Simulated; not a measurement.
A geometry optimisation was started from the structure below. [RuCl4]−, multiplicity 6.

```xyz
5

Ru    -0.0140     0.0143     0.0113
Cl    -0.0407     0.0113     2.4409
Cl     2.3601    -0.0914    -0.7647
Cl    -1.1481     2.0299    -0.8624
Cl    -1.1573    -1.9641    -0.8250
```
Charge -1, spin multiplicity 6.

Method: PBE0/def2-TZVPD with def2 ECPs, unrestricted.

After 5 energy evaluations the energy has fallen by 7.17 kcal/mol and the intended bonds are there, in a shape that is tetrahedral. The end point (Td): minimum.

Final geometry:
```xyz
5

Ru    -0.0001     0.0001     0.0000
Cl    -0.0471     0.0182     2.3389
Cl     2.2204    -0.0478    -0.7348
Cl    -1.0504     1.9246    -0.8160
Cl    -1.1229    -1.8950    -0.7880
```

At this level the state lies 3.31 kcal/mol above the end found at multiplicity 4. At the end point <S²> = 8.76. Spin–orbit coupling is left out, which matters for heavy atoms. Bonds are judged by distance (1.2 times the sum of covalent radii, 1.32 for bridging hydrogen, 1.5 where pieces are held stiffly; atoms across a flat four-ring of two O, N, S or halogen bridges, and doubly bridged s-block atoms, are not joined).
